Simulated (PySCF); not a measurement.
C4H10BN, SMILES CC1CB(N)C1. Heavy atoms are numbered as in [CH3:1][CH:2]1[CH2:3][B:4]([NH2:5])[CH2:6]1. Hydrogens are named by the atom that carries them.

Geometry optimised at B3LYP-D3(BJ)/def2-SVP. The structure was generated by enumeration, and PubChem lists no compound with its InChIKey, so it may never have been made. The values are those of a single conformer.

Calculation: ωB97X/def2-TZVP (PySCF).

ESP charges are fitted to the potential on shells at 1.4 to 2.0 van der Waals radii. Atomic charges (e), one atom of each kind:

```tsv
atom	IAO	Mulliken	meta-Löwdin	ESP fit
C1 (CH3)	-0.40	-0.36	-0.32	-0.71
C2 (CH)	-0.07	0.01	-0.03	0.51
C3 (CH2)	-0.43	-0.36	-0.35	-0.59
B4	0.30	0.27	0.21	0.69
N5 (NH2)	-0.56	-0.50	-0.45	-1.19
H on C1	0.13	0.11	0.10	0.16
H on C2	0.12	0.08	0.09	-0.02
H on C3	0.14	0.10	0.11	0.13
H on N5	0.27	0.24	0.24	0.45
```

Q: Give the Mayer and Wiberg (Löwdin basis) orders of the bonds. (The exact figures need the calculation; the answer reports its results.)

A: 
```json
[
 {"bond": "C1–C2", "Mayer": "0.96", "Wiberg": "1.26"},
 {"bond": "C2–C3", "Mayer": "0.95", "Wiberg": "1.07"},
 {"bond": "C3–B4", "Mayer": "1.00", "Wiberg": "1.16"},
 {"bond": "B4–N5", "Mayer": "1.41", "Wiberg": "1.87"},
 {"bond": "C2–C6", "Mayer": "0.95", "Wiberg": "1.07"},
 {"bond": "B4–C6", "Mayer": "1.00", "Wiberg": "1.16"}
]
```
